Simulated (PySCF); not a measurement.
Ligands exchanged one at a time, Ga OCH3-C2H5. Isolated molecules, 0 K electronic values unless said otherwise. One relaxed conformer stands for each flexible species; it need not be the lowest. Strings in code marks are SMILES.

The HOMO–LUMO gap from two functionals at the same geometries (PBE0-D3(BJ)/def2-SVP), both in PySCF: PBE-D3(BJ)/def2-TZVP and PBE0-D3(BJ)/def2-TZVP. 

```json
[
 {"species": "0 of 3 OCH3 replaced by C2H5 (`[O]([Ga]([O]C)[O]C)C`)", "PBE-D3(BJ)/def2-TZVP (eV)": "4.57", "PBE0-D3(BJ)/def2-TZVP (eV)": "7.13"},
 {"species": "1 of 3 OCH3 replaced by C2H5 (`C[CH2][Ga]([O]C)[O]C`)", "PBE-D3(BJ)/def2-TZVP (eV)": "4.92", "PBE0-D3(BJ)/def2-TZVP (eV)": "7.33"},
 {"species": "2 of 3 OCH3 replaced by C2H5 (`C[CH2][Ga]([CH2]C)[O]C`)", "PBE-D3(BJ)/def2-TZVP (eV)": "4.61", "PBE0-D3(BJ)/def2-TZVP (eV)": "6.68"},
 {"species": "3 of 3 OCH3 replaced by C2H5", "PBE-D3(BJ)/def2-TZVP (eV)": "4.31", "PBE0-D3(BJ)/def2-TZVP (eV)": "6.31"}
]
```

Over these rows, drawn at random from the members with no instability flagged (it was tested for open shells, ions and some series alone), PBE minus PBE0-D3(BJ): mean -2.26 eV, from -2.56 eV to -2.00 eV.
